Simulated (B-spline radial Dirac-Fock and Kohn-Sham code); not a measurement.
The At atom: differential elastic cross section for electrons at 108 keV

The computed values come from a radial finite-basis atomic code: relativistic (Dirac) partial waves in the static field of the Dirac-Fock atom with Furness-McCarthy exchange, without polarisation or absorption potentials.

Input of the calculation (task.json; shells as n, l, electrons):

```json
{"items": [{
  "Z": 85,
  "q": 0,
  "cfg": [[1, 0, 2], [2, 0, 2], [2, 1, 6], [3, 0, 2], [3, 1, 6], [3, 2, 10], [4, 0, 2], [4, 1, 6], [4, 2, 10], [4, 3, 14], [5, 0, 2], [5, 1, 6], [5, 2, 10], [6, 0, 2], [6, 1, 5]],
  "A": 210,
  "rrms": 5.5391,
  "do": "elastic",
  "energies": [[108000.0, 0]],
  "theta": [0, 10, 20, 30, 40, 50, 60, 70, 80, 90, 100, 110, 120, 130, 140, 150, 160, 170, 180]
}]}
```

Launch: `python xray2_run.py task.json out`

| θ (°) | dσ/dΩ (Å²/sr) | Sherman function |
| --- | --- | --- |
| 0 | 224 | 0.000 |
| 10 | 0.0791 | 0.001 |
| 20 | 0.00709 | 0.010 |
| 30 | 0.00173 | 0.026 |
| 40 | 0.000657 | 0.033 |
| 50 | 0.000326 | 0.011 |
| 60 | 0.000192 | -0.040 |
| 70 | 0.000126 | -0.115 |
| 80 | 8.92e-05 | -0.201 |
| 90 | 6.65e-05 | -0.288 |
| 100 | 5.18e-05 | -0.365 |
| 110 | 4.20e-05 | -0.421 |
| 120 | 3.52e-05 | -0.449 |
| 130 | 3.04e-05 | -0.445 |
| 140 | 2.71e-05 | -0.407 |
| 150 | 2.49e-05 | -0.337 |
| 160 | 2.34e-05 | -0.240 |
| 170 | 2.26e-05 | -0.125 |
| 180 | 2.23e-05 | 0.000 |

The total elastic cross section is 0.244 Å², the first transport cross section 0.00147 Å² and the second, weighted with (3/2) sin²θ, 0.00321 Å². The mean deflection is ⟨1 − cos θ⟩ = 0.00602, and 0.098 % of the collisions scatter beyond 90°.

Phase shifts modulo π (rad) for κ = −1 to −5: 1.178, 0.003, -0.573, -0.944, -1.212.
